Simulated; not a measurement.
Db V, configuration [Rn] 5f14 6d1. All-electron calculation, Dirac Kohn-Sham, BLYP, spin-unpolarised, spherical densities, finite nucleus; open shells fill j = l - 1/2 first; Fermi nuclear charge, rms radius 5.96 fm (estimated from 0.836 A^(1/3) + 0.57 fm). Program: a radial shooting solver on a logarithmic mesh with Libxc functionals.

Unscreened Slater integrals over Kohn-Sham orbitals (hartree). Large and small components are both included. Empty in this configuration: 7s1/2.

integral            value
F0(6d3/2,6d3/2)   0.46884
F2(6d3/2,6d3/2)   0.25354
F0(6d3/2,5f7/2)   0.57605
F2(6d3/2,5f7/2)   0.18542
G3(6d3/2,5f7/2)  0.070428
G5(6d3/2,5f7/2)  0.054502
F0(6d3/2,5f5/2)   0.57817
F2(6d3/2,5f5/2)   0.18088
G1(6d3/2,5f5/2)  0.080016
G3(6d3/2,5f5/2)  0.065606
F0(6d3/2,6p3/2)   0.52569
F2(6d3/2,6p3/2)   0.26872
G1(6d3/2,6p3/2)   0.31937
G3(6d3/2,6p3/2)   0.20044
F0(6d3/2,7s1/2)   0.39401
G2(6d3/2,7s1/2)   0.13731
F0(5f7/2,5f7/2)   0.99977
F2(5f7/2,5f7/2)   0.50097
F4(5f7/2,5f7/2)   0.32969
F6(5f7/2,5f7/2)   0.24318
F0(5f7/2,5f5/2)    1.0132
F2(5f7/2,5f5/2)   0.50777
F4(5f7/2,5f5/2)   0.33431
G2(5f7/2,5f5/2)   0.50663
G4(5f7/2,5f5/2)   0.33370
G6(5f7/2,5f5/2)   0.24625
F0(5f7/2,6p3/2)   0.72190
F2(5f7/2,6p3/2)   0.29424
G2(5f7/2,6p3/2)   0.16000
G4(5f7/2,6p3/2)   0.12303
F0(5f7/2,7s1/2)   0.44649
G3(5f7/2,7s1/2)  0.026240
F0(5f5/2,5f5/2)    1.0273
F2(5f5/2,5f5/2)   0.51533
F4(5f5/2,5f5/2)   0.33959
F0(5f5/2,6p3/2)   0.72620
F2(5f5/2,6p3/2)   0.28977
G2(5f5/2,6p3/2)   0.15057
G4(5f5/2,6p3/2)   0.11690
F0(5f5/2,7s1/2)   0.44768
G3(5f5/2,7s1/2)  0.025161
F0(6p3/2,6p3/2)   0.61913
F2(6p3/2,6p3/2)   0.34029
F0(6p3/2,7s1/2)   0.42013
G1(6p3/2,7s1/2)  0.065531
F0(7s1/2,7s1/2)   0.35526

The run behind this took 0.2 s on one thread (processor not recorded).
